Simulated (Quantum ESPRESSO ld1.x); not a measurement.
Values are calculated unless marked as measured or tabulated.
Hf2+, 70 electrons, occupied as [Xe] 4f14 5d2. Code: ld1.x of Quantum ESPRESSO 7.5. Model: scalar-relativistic Kohn-Sham, PW91, spin-unpolarised, spherical densities, point nucleus.

Unscreened Slater integrals over Kohn-Sham orbitals (eV).

| integral | value |
|---|---|
| F0(5d,5d) | 11.684 |
| F2(5d,5d) | 5.9562 |
| F4(5d,5d) | 3.8787 |
| F0(5d,4f) | 15.262 |
| F2(5d,4f) | 3.3492 |
| F4(5d,4f) | 1.5639 |
| G1(5d,4f) | 1.4671 |
| G3(5d,4f) | 1.1852 |
| G5(5d,4f) | 0.90062 |
| F0(5d,5p) | 13.896 |
| F2(5d,5p) | 6.4219 |
| G1(5d,5p) | 7.3901 |
| G3(5d,5p) | 4.5175 |
| F0(5d,5s) | 14.420 |
| G2(5d,5s) | 4.4636 |
| F0(4f,4f) | 37.500 |
| F2(4f,4f) | 17.757 |
| F4(4f,4f) | 11.129 |
| F6(4f,4f) | 8.0036 |
| F0(4f,5p) | 22.292 |
| F2(4f,5p) | 7.2512 |
| G2(4f,5p) | 3.5280 |
| G4(4f,5p) | 2.7552 |
| F0(4f,5s) | 25.381 |
| G3(4f,5s) | 4.3508 |
| F0(5p,5p) | 18.327 |
| F2(5p,5p) | 9.8488 |
| F0(5p,5s) | 19.718 |
| G1(5p,5s) | 13.078 |
| F0(5s,5s) | 21.575 |

Derived for the open shells (J is the average intra-shell exchange parameter used in DFT+U). 5d: Racah B = F2/49 - 5 F4/441 = 0.07758 eV, C = 35 F4/441 = 0.3078 eV, C/B = 3.97, F4/F2 = 0.651, J = (F2 + F4)/14 = 0.7025 eV.

Run time: the calculation behind this took 0.75 s of wall time on one thread (processor not recorded).
